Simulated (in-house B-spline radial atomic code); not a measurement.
A calculation on Bk IV (Bk3+): its settings, and results tabulated from the run. Method: Dirac-Kohn-Sham B3LYP, spherical fractional occupations, exact exchange averaged over the configuration, Fermi nucleus of rms radius 5.81532 fm. Calculated with an all-electron radial atomic-structure program (B-spline basis).

Command:
```bash
python run_scf.py task.json out
```
Settings (nuclear radius in fm, mass in u):
```
Z                97
configuration    [Rn] 5f8
hamiltonian      dirac
method           b3lyp
spin_polarised   False
nucleus          fermi
rms_radius       5.81532
atomic_mass      247.07031
speed_of_light   137.035999084
exact_exchange   averaged over the configuration
```

Output (hartree, bohr):
```
 radial grid: 77 intervals, B-splines of order 8, outer radius 51.8919 bohr

 iter        energy (Eh)    residual
    1      -32171.912395    2.00e+00
    2      -32185.165220    7.10e-01
    3      -32195.459109    1.69e-01
    4      -32196.089519    5.20e-02
    5      -32196.150173    2.83e-02
    6      -32196.162883    4.92e-03
    7      -32196.163063    2.73e-03
    8      -32196.163392    3.52e-04
    9      -32196.163397    1.34e-05
   10      -32196.163397    1.21e-06
   11      -32196.163397    6.10e-08

 total energy                    -32196.16340
 kinetic                           40588.1304
 electron-nucleus                 -84079.3837
 Hartree                           11821.2626
 exact exchange                     -102.1928
 exchange-correlation               -423.9800

 first-order corrections (not in the total)
   Gaunt                            51.1243
   retardation                      -5.3579
   frequency dependence             -1.2907
   self-energy                      42.8773
   Uehling                         -11.6423
   Wichmann-Kroll                    0.6560
   recoil                            0.0394

 orbital      occ     eigenvalue          <r>       <r^2>       <1/r>       r_max    small
 1s1/2      2.000     -4847.2140     0.012605 0.000224926      135.02    0.007362  1.44e-01
 2s1/2      2.000      -926.3250    0.0520251  0.00328158     34.5756     0.04471  3.44e-02
 2p1/2      2.000      -895.7499    0.0417773  0.00223043     34.5883     0.03139  3.46e-02
 2p3/2      4.000      -712.0906    0.0527065  0.00338838     24.2348     0.04098  2.86e-02
 3s1/2      2.000      -239.2100     0.135763   0.0212655     12.5044      0.1266  1.19e-02
 3p1/2      2.000      -225.0341     0.127076   0.0189781     12.4239      0.1167  1.19e-02
 3p3/2      4.000      -182.0505     0.146641    0.025026     9.67927      0.1356  1.01e-02
 3d3/2      4.000      -159.6332      0.12607   0.0186569     9.57967      0.1039  9.98e-03
 3d5/2      6.000      -151.1978     0.131757   0.0202503     9.05761      0.1088  9.56e-03
 4s1/2      2.000       -63.9172     0.293636   0.0974989     5.36461      0.2809  4.40e-03
 4p1/2      2.000       -57.3684     0.290951   0.0965138     5.25863      0.2763  4.31e-03
 4p3/2      4.000       -45.8347     0.328545    0.122632     4.32242      0.3122  3.63e-03
 4d3/2      4.000       -35.4254     0.323203    0.120341     4.14648      0.2992  3.41e-03
 4d5/2      6.000       -33.3424     0.334189    0.128423     3.96275      0.3093  3.25e-03
 5s1/2      2.000       -15.4416     0.602512    0.405965     2.41434      0.5757  1.48e-03
 5p1/2      2.000       -12.7700     0.622503      0.4353     2.30416      0.5889  1.38e-03
 5p3/2      4.000        -9.8660     0.701823    0.552913      1.9512      0.6613  1.14e-03
 4f5/2      6.000       -19.6260     0.318841    0.118436     3.71315      0.2599  2.91e-03
 4f7/2      8.000       -19.0607     0.324139     0.12225     3.64425      0.2642  2.84e-03
 5d3/2      4.000        -5.9186     0.773364    0.679254     1.73169      0.7047  9.31e-04
 5d5/2      6.000        -5.4827     0.800942    0.728533     1.65954      0.7279  8.76e-04
 6s1/2      2.000        -3.1013      1.32068     1.94784     1.01678       1.211  3.65e-04
 6p1/2      2.000        -2.2831      1.45869     2.38808    0.909742        1.31  2.98e-04
 6p3/2      4.000        -1.7945      1.69301     3.21552    0.761572       1.508  2.20e-04
 5f5/2      3.429        -1.2535      1.14421     1.58134     1.15812      0.8822  4.58e-04
 5f7/2      4.571        -1.1955      1.17625      1.6755     1.12678      0.8998  4.37e-04
```

Cost of the run: 7.1 s on 1 thread of Intel(R) Xeon(R) Platinum 8259CL CPU @ 2.50GHz (shared host).

For the Dirac Hamiltonian the kinetic term is c α·p + (β - 1)c².
